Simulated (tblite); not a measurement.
CH5GeN2OSi (doublet state).
Numbering: `[N:1]#[C:2][GeH2:3][O:4][SiH2:5][NH:6]` (hydrogens: H7, H8 on Ge3; H9, H10 on Si5; H11 on N6)
Bond orders are those of one Lewis drawing.

Computed with GFN2-xTB (tblite), gas phase: L-BFGS steps from a force-field or distance-geometry start until the largest atomic force falls under 0.01 eV/Å.

Step 2: E = -494.7558 eV
```
atom  x, y, z in Å  |  force x, y, z in eV/Å
N1      3.7628    0.7525    1.4060   -0.035  -0.035  -0.052
C2      2.8303    0.3719    0.8634   -0.028   0.152   0.171
Ge3     1.2882   -0.3056   -0.0508    0.064  -0.046  -0.093
O4     -0.1430    0.6546    0.3875   -0.073  -0.929  -0.619
Si5    -1.4857    0.0576   -0.4298    0.257   0.116  -0.280
N6     -2.8982    0.8828   -0.0241    0.340  -0.386   0.019
H7      1.0697   -1.7633    0.3558    0.043   0.299   0.001
H8      1.5321   -0.1944   -1.5522   -0.033   0.030   0.272
H9     -1.2059    0.1078   -1.8797   -0.118   0.072   0.268
H10    -1.6447   -1.3953   -0.0589   -0.024   0.335  -0.035
H11    -3.1001    0.8340    0.9568   -0.392   0.391   0.348
```

Step 3: E = -494.7948 eV
```
atom  x, y, z in Å  |  force x, y, z in eV/Å
N1      3.7645    0.7528    1.4064   -0.167  -0.083  -0.121
C2      2.8285    0.3742    0.8658    0.063   0.186   0.213
Ge3     1.2880   -0.3067   -0.0535    0.177  -0.062  -0.022
O4     -0.1452    0.6363    0.3751    0.094  -0.690  -0.417
Si5    -1.4852    0.0643   -0.4333    0.398  -0.236  -0.336
N6     -2.8874    0.8727   -0.0213   -0.129  -0.141   0.242
H7      1.0706   -1.7575    0.3558    0.042   0.227   0.012
H8      1.5314   -0.1939   -1.5465   -0.009   0.034   0.173
H9     -1.2079    0.1091   -1.8745   -0.101   0.078   0.105
H10    -1.6450   -1.3900   -0.0591   -0.041   0.309  -0.052
H11    -3.1067    0.8413    0.9593   -0.328   0.378   0.204
```

Step 4: E = -494.8471 eV
```
atom  x, y, z in Å  |  force x, y, z in eV/Å
N1      3.7669    0.7528    1.4062   -0.293  -0.114  -0.169
C2      2.8228    0.3809    0.8727    0.169   0.209   0.235
Ge3     1.2932   -0.3103   -0.0580    0.397  -0.113   0.086
O4     -0.1451    0.5900    0.3453    0.475  -0.098   0.081
Si5    -1.4733    0.0669   -0.4482   -0.309  -0.451  -0.075
N6     -2.8765    0.8539   -0.0075   -0.237  -0.037   0.215
H7      1.0731   -1.7424    0.3561    0.052   0.024   0.048
H8      1.5302   -0.1921   -1.5334    0.063   0.041  -0.062
H9     -1.2137    0.1133   -1.8648   -0.038   0.107  -0.412
H10    -1.6467   -1.3736   -0.0610   -0.080   0.137  -0.059
H11    -3.1254    0.8632    0.9667   -0.198   0.295   0.112
```

**Question.** Estimate the geometry and energy of step 5. (The exact step hangs on the optimiser's Hessian estimate; all steps are aligned on step 4, rigid shifts and turns removed.)

**Answer.** E = -494.8664 eV, largest force 0.463 eV/Å
```
atom  x, y, z in Å  |  force x, y, z in eV/Å
N1      3.7664    0.7524    1.4055   -0.120  -0.033  -0.058
C2      2.8202    0.3849    0.8765    0.051   0.139   0.143
Ge3     1.3010   -0.3131   -0.0581    0.373  -0.110   0.060
O4     -0.1378    0.5736    0.3370    0.324  -0.009   0.097
Si5    -1.4755    0.0615   -0.4537   -0.252  -0.313   0.020
N6     -2.8753    0.8467   -0.0010   -0.267  -0.006   0.242
H7      1.0747   -1.7373    0.3570    0.069  -0.068   0.064
H8      1.5308   -0.1910   -1.5302    0.098   0.033  -0.118
H9     -1.2161    0.1163   -1.8681   -0.043   0.110  -0.448
H10    -1.6485   -1.3662   -0.0625   -0.100  -0.008  -0.039
H11    -3.1345    0.8747    0.9716   -0.135   0.265   0.036
```

The energy changes by -0.0193 eV. The first-order estimate −F·Δx gives -0.0232 eV and the mean of the old and new forces, exact on a quadratic surface, -0.0194 eV. The step makes an angle of 53° with the force vector and moves no atom by more than 0.020 Å.

What follows is the cost of the whole relaxation. Time: 0.7 s. Hardware: one thread, Arm Neoverse V1 (aarch64), shared host with 32 logical CPUs at a one-minute load of 18.
